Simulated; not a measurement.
Reactions of C2H6FNSi, SMILES `CN(C)[Si]F`.

Computed with an electronic-structure code on PBE0-D4/def2-TZVP structures; ΔE is electronic, products minus reactants. CCSD(T)/CBS adds triple-zeta CCSD(T) − MP2 to the extrapolated MP2 energy (def2 sets, frozen cores). This one scheme is used for every species. DFT in def2-TZVPP. def2 core potentials past Kr. For Br, Cd, In outer-core shells are correlated without core-valence functions, which leaves a few kJ/mol of doubt a bond. Scalar relativity is left out up to krypton. Each species was taken in one conformer, which may not be the lowest.

```csv
reaction,CCSD(T)/CBS(def2) (kcal/mol)
`CN(C)[Si]F` + `C[CH2][Cd][CH3]` → `C[Si]N(C)C` + `C[CH2][Cd][F]`,24.0
`CN(C)[Si]F` + `C=[C]1[CH2][AlH]1` → `CN(C)[SiH]` + `C=[C]1[AlH][CH]1F`,64.0
`CN(C)[Si]F` + NH₃ → `N[Si]F` + `CNC`,3.2
`CN(C)[Si]F` + `[SH][In]([Cl])[Cl]` → `F[Si]Cl` + `C[N](C)[In]([SH])[Cl]`,?
`CN(C)[Si]F` + `CCN[SiH3]` → `CC[Si]F` + `CN(C)N[SiH3]`,?
`CN(C)[Si]F` + `[SH][AlH][Br]` → `F[SiH]` + `C[N](C)[Al]([SH])[Br]`,14.4
```

**Question.** Fill in the missing values. (An estimate is asked.)

**Answer.** Computed: `CN(C)[Si]F` + `[SH][In]([Cl])[Cl]` → `F[Si]Cl` + `C[N](C)[In]([SH])[Cl]`: +20.5 kcal/mol; `CN(C)[Si]F` + `CCN[SiH3]` → `CC[Si]F` + `CN(C)N[SiH3]`: +55.5 kcal/mol.

Largest T1 diagnostic: 0.015, for `F[SiH]`.

Wall-clock times of runs on species here (3 to 15 atoms): PBE0-D4/def2-TZVPP single point (19 runs), 0.4 to 10 s each on 2 to 4 threads, plus one NVIDIA H100 GPU for 2 of the runs; PBE0-D4/def2-TZVP vibrational analysis (17 runs), 3.7 s to 5 min each on 2 to 4 threads. They ran on various AMD EPYC and Arm Neoverse processors (where recorded). Some hosts and some GPUs were shared, and the program was a development build.
